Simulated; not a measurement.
The nitrogen ion N+, configuration [He] 2s2 2p2. Method: Dirac Kohn-Sham, PBEsol, spin-unpolarised, spherical densities, finite nucleus; open shells are shared between the two j in proportion to 2j + 1; Fermi nuclear charge, rms radius 2.5582 fm; computed with a radial shooting solver on a logarithmic mesh with Libxc functionals.

Radial electron density D(r) = 4 pi r^2 rho(r):

| r (bohr) | D(r) (e/bohr) |
|---|---|
| 0.02018 | 0.8030 |
| 0.02239 | 0.9583 |
| 0.02484 | 1.140 |
| 0.02757 | 1.351 |
| 0.03035 | 1.574 |
| 0.03367 | 1.849 |
| 0.03736 | 2.162 |
| 0.04146 | 2.514 |
| 0.046 | 2.905 |
| 0.05104 | 3.333 |
| 0.05664 | 3.796 |
| 0.06284 | 4.287 |
| 0.06973 | 4.797 |
| 0.07676 | 5.274 |
| 0.08517 | 5.780 |
| 0.0945 | 6.258 |
| 0.1049 | 6.682 |
| 0.1164 | 7.028 |
| 0.1291 | 7.271 |
| 0.1433 | 7.385 |
| 0.159 | 7.352 |
| 0.1764 | 7.160 |
| 0.1942 | 6.842 |
| 0.2154 | 6.356 |
| 0.239 | 5.749 |
| 0.2652 | 5.061 |
| 0.2943 | 4.344 |
| 0.3266 | 3.655 |
| 0.3624 | 3.052 |
| 0.4021 | 2.582 |
| 0.4461 | 2.277 |
| 0.4911 | 2.152 |
| 0.5449 | 2.174 |
| 0.6046 | 2.328 |
| 0.6709 | 2.562 |
| 0.7444 | 2.814 |
| 0.826 | 3.023 |
| 0.9166 | 3.140 |
| 1.017 | 3.131 |
| 1.128 | 2.983 |
| 1.242 | 2.733 |
| 1.378 | 2.368 |
| 1.529 | 1.945 |
| 1.697 | 1.510 |
| 1.883 | 1.104 |
| 2.089 | 0.7583 |
| 2.318 | 0.4875 |
| 2.572 | 0.2924 |
| 2.854 | 0.1631 |
| 3.142 | 0.08876 |
| 3.486 | 0.04232 |
| 3.869 | 0.01837 |
| 4.293 | 0.007197 |
| 4.763 | 0.002518 |

D(r) has 2 maxima, at r = 0.148, 0.962 bohr, and minima at 0.507 bohr, inside which lie 2.15 electrons.

Cost: the calculation behind this needed 0.1 s of wall time on one thread (processor not recorded).
